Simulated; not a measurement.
Reactions of CH5Cl2NSi (`C[Si](N)(Cl)Cl`).

Gas-phase electronic energies from the program, PBE0-D4/def2-TZVP geometries. CCSD(T)/CBS is the MP2 limit (def2-TZVPP, def2-QZVPP) plus CCSD(T) − MP2 in def2-TZVPP, frozen cores. This one scheme is used for every species. No spin–orbit coupling; open shells (•) take unrestricted orbitals. Each species was taken in one conformer, which may not be the lowest.

Problem. Order these by ΔE at CCSD(T)/CBS, lowest first. (Estimate.)
A. `C[Si](N)(Cl)Cl` → `[CH3]`• + `N[Si](Cl)Cl`•
B. `C[Si](N)(Cl)Cl` + `C#N` → `C[Si](Cl)(Cl)C#N` + NH₃
C. `C[Si](N)(Cl)Cl` → `[CH2]` (triplet) + `N[SiH](Cl)Cl`
D. `C[Si](N)(Cl)Cl` + H₂O → `C[Si](N)(O)Cl` + HCl
E. `C[Si](N)(Cl)Cl` + H–F → `N[Si](F)(Cl)Cl` + CH₄
F. `C[Si](N)(Cl)Cl` → `N[SiH](Cl)CCl`
G. `C[Si](N)(Cl)Cl` + H–F → `C[Si](N)(F)Cl` + HCl

Solution. E (-138.2 kJ/mol), G (-46.4 kJ/mol), D (-5.2 kJ/mol), B (+32.7 kJ/mol), F (+182.4 kJ/mol), A (+410.8 kJ/mol), C (+491.4 kJ/mol).

Largest T1 diagnostic: 0.014, for `C#N`.

Wall-clock times of runs on species here: PBE0-D4/def2-TZVP vibrational analysis (16 runs), 0.8 s to 3.4 min each. They ran on 2 to 4 threads of various AMD EPYC and Arm Neoverse processors (where recorded), plus one NVIDIA H100 GPU for one of the runs. Some shared hosts and GPUs; development build.
